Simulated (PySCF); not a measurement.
# Ionisation energy of Ac⁵²⁺ by level of theory

Ac⁵²⁺ [Kr] 4d1 (2D) → Ac⁵³⁺ [Kr] (1S), as a difference of total energies. Calculation: PySCF 2.14, in an even-tempered Gaussian basis (18 s from 6.9 bohr⁻², ratio 2.5; 14 p from 9 bohr⁻², ratio 2.5; 8 d from 9 bohr⁻², ratio 2.5; 4 f from 36 bohr⁻², ratio 2.7; 3 g from 55 bohr⁻², ratio 2.7); the spin-free X2C one-electron Hamiltonian (Gaussian nucleus). The calculations carry no spin-orbit coupling.

| method | ionisation energy (eV) |
| --- | --- |
| UHF | 2950.1 |
| TPSS | 2953.2 |
| revPBE | 2953.5 |

Breit and QED terms and the two-electron picture change are absent.

The reference lies between the lowest fine-structure levels, while these numbers refer to the centres of the terms.

For comparison: 2980 ± 4 eV (theoretical estimate listed by NIST; NIST Atomic Spectra Database, ionization energies).
